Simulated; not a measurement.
Results of a calculation; reference values are marked as such.
Exchange energies: the exact (Fock) value of the Kohn-Sham orbitals and density-functional approximations, in hartree. Species: Pb4+ [Xe] 4f14 5d10; Po+ [Hg] 6p3; Ne [Ne]. Level of theory: non-relativistic Kohn-Sham, PBE, spin-polarised, spherical densities, point nucleus (a radial shooting solver on a logarithmic mesh with Libxc functionals). Every spin shell is full or empty, so the densities are truly spherical. Functionals are evaluated on that one density, not self-consistently.

functional	Pb4+	Po+	Ne
exact	-358.191	-372.978	-12.0448
LDA	-344.59	-359.01	-10.995
PBE	-356.85	-371.61	-12.028
revPBE	-357.17	-371.91	-12.097
PW91	-358.23	-373.04	-12.076
OPTX	-365.02	-380.15	-12.081
EV93	-356.27	-370.92	-12.339
APBE	-358.93	-373.76	-12.181
TPSS	-356.55	-371.25	-12.138
MS2	-355.71	-370.40	-12.122

Run times: 3 timed runs behind this took 0.2 to 0.44 s of wall time each, on one thread (processor not recorded).
